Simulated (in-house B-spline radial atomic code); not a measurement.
**The americium ion Am³⁺: [Kr] 4d10 4f14 5s2 (5p1/2)1 (5p3/2)4 5d10 5f7 6s2 6p6 (with a hole in an inner shell)**

Computed with a B-spline radial code for spherical atoms: Dirac-Hartree-Fock, average of the jj configuration, Fermi nucleus of rms radius 5.9048 fm.

Screening seen three ways: the hydrogenic charge with the same mean radius, Z_r = [3n² - l(l+1)]/(2<r>), the one with the same energy, Z_e = n√(-2ε), and Slater's rules. Values are occupation-weighted means over j. An effective charge above Z reflects the relativistic contraction of the inner shells.

```tsv
shell	electrons	ε (eV)	<r> (bohr)	Z_r	Z_e	Slater
1s	2	-125950	0.01302	115.25	96.21	94.70
2s	2	-24039	0.05377	111.58	84.07	90.85
2p	6	-20183	0.05046	99.08	77.03	90.85
3s	2	-6245.5	0.1401	96.38	64.28	83.75
3p	6	-5151.8	0.1441	86.74	58.38	83.75
3d	10	-4065.4	0.133	78.95	51.86	73.85
4s	2	-1694.2	0.3036	79.06	44.64	67.25
4p	6	-1326.4	0.3254	70.67	39.49	67.25
4d	10	-916.97	0.3393	61.89	32.84	55.85
4f	14	-513.79	0.3332	54.02	24.58	44.45
5s	2	-417.94	0.629	59.62	27.71	37.70
5p	5	-291.17	0.7122	51.25	23.13	37.70
5d	10	-158.71	0.8222	41.96	17.08	24.85
6s	2	-89.052	1.385	39.00	15.35	12.15
6p	6	-56.129	1.661	31.90	12.19	12.15
5f	7	-37.853	1.194	26.39	8.34	15.90
```

The least bound orbital is 5f7/2 at -37.5 eV, while the most diffuse is 6p3/2 (<r> = 1.733 bohr against 1.202 bohr): energy order and size order differ. The part-filled 5p shell lies below the filled 6p shell in orbital energy.

For the 1s electron the small component carries 13.7 % of the norm, the zero-frequency Breit interaction raises the level by 571.6 eV, self-energy by 399.4 eV, and vacuum polarisation lowers it by 104.4 eV.

The calculation behind this took 2.1 s on one thread (processor not recorded).
